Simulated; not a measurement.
The nuclear charge of the dubnium ion Db2+ is varied continuously with 103 electrons held in [Rn] 5f14 6d2 7s1. All-electron calculation, Dirac Kohn-Sham, PBE, spin-unpolarised, spherical densities, point nucleus; open shells fill j = l - 1/2 first. Program: a radial shooting solver on a logarithmic mesh with Libxc functionals. By the Hellmann-Feynman theorem dE/dZ = E(electron-nucleus)/Z, the electronic potential at the nucleus.

| Z | E (hartree) | E(electron-nucleus)/Z (hartree) | HOMO | e(HOMO) (eV) | <r> HOMO (bohr) |
|---|---|---|---|---|---|
| 104.5 | -39282.8702 | -1013.50 | 6d3/2 | -13.836 | 2.248 |
| 104.6 | -39384.3225 | -1015.55 | 6d3/2 | -14.878 | 2.216 |
| 104.7 | -39485.9799 | -1017.60 | 6d3/2 | -15.938 | 2.186 |
| 104.8 | -39587.8431 | -1019.66 | 6d3/2 | -17.018 | 2.158 |
| 104.9 | -39689.9125 | -1021.73 | 6d3/2 | -18.117 | 2.131 |
| 105 | -39792.1887 | -1023.80 | 6d3/2 | -19.234 | 2.106 |
| 105.1 | -39894.6722 | -1025.87 | 6d3/2 | -20.368 | 2.081 |
| 105.2 | -39997.3635 | -1027.95 | 6d3/2 | -21.520 | 2.058 |
| 105.3 | -40100.2633 | -1030.04 | 6d3/2 | -22.688 | 2.036 |
| 105.4 | -40203.3720 | -1032.13 | 6d3/2 | -23.873 | 2.014 |
| 105.5 | -40306.6903 | -1034.23 | 6d3/2 | -25.074 | 1.994 |
| 105.6 | -40410.2187 | -1036.34 | 6d3/2 | -26.291 | 1.974 |
| 105.7 | -40513.9577 | -1038.45 | 7s1/2 | -27.481 | 2.599 |
| 105.8 | -40617.9081 | -1040.56 | 7s1/2 | -28.526 | 2.577 |
| 105.9 | -40722.0703 | -1042.68 | 7s1/2 | -29.583 | 2.555 |
| 106 | -40826.4449 | -1044.81 | 7s1/2 | -30.652 | 2.534 |

The central difference of E at Z = 105 is -1023.798 hartree, to compare with the third column; the second derivative is -20.7 hartree.

Cost: 16 timed runs behind this took 0.22 to 0.23 s of wall time each (median 0.23 s), on one thread (processor not recorded).
